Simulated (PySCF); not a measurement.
The vertical singlet excitations below were computed for one of the candidates. Method used: TDDFT wB97X-D/def2-SVPD, vertical, gas phase, core orbitals frozen in the response (PySCF 2.14.0, density-fitted response routines). Geometries: PBE0-D3(BJ)/def2-SVP, one conformer each.

```csv
state,λ (nm),f
S1,196.8,0.0069
S2,183.9,0.0041
S3,168.4,0.015
S4,166.4,0.071
S5,158.0,0.013
S6,153.7,0.037
S7,144.5,0.016
S8,143.1,0.116
S9,140.3,0.051
S10,139.4,0.0024
```

Problem. Which candidate is it? All have the formula C3H11NSi.
A. `[H][Si]([H])(C)N(C)C` (SiH2Me(NMe2))
B. `[H][Si]([H])(C)NCC` (SiH2Me(NHEt))
C. `[H][Si]([H])([H])N(C)CC` (Si(NMeEt)H3)

Solution. B. Its S1, at 6.30 eV, is the highest among the candidates; the nearest of the others has S1 at 5.95 eV. S1 is HOMO→LUMO (56%), HOMO→LUMO+1 (25%), HOMO→LUMO+2 (10%). Löwdin shares by element: HOMO nitrogen 55%, silicon 11%, carbon 9% or more, hydrogen 7% or more (atoms not listed hold the other 19%); LUMO silicon 30%, carbon 21% or more, hydrogen 8% or more (atoms not listed hold the other 41%). At the same level the other candidates give, for their lowest levels:
- `[H][Si]([H])(C)N(C)C`: 208 nm (f 0.009); 184 nm (f 0.026); 179 nm (f 0.064); 176 nm (f 0.000); 168 nm (f 0.004); T1 5.86 eV; HOMO -8.03, LUMO 2.15 eV
- `[H][Si]([H])([H])N(C)CC`: 210 nm (f 0.002); 187 nm (f 0.001); 185 nm (f 0.047); 172 nm (f 0.014); 170 nm (f 0.030); T1 5.74 eV; HOMO -8.17, LUMO 2.10 eV
Triplets come from the Tamm–Dancoff approximation.

Without π bonds the low states are Rydberg-like; a valence basis with one diffuse set may place them up to an eV too high.

Cost: 3 timed runs behind this (TDDFT wB97X-D/def2-SVPD; inputs of 16 atoms) needed 36 to 92 s of wall time each, on one thread of various Arm Neoverse processors. The hosts were shared, so the times are rough.
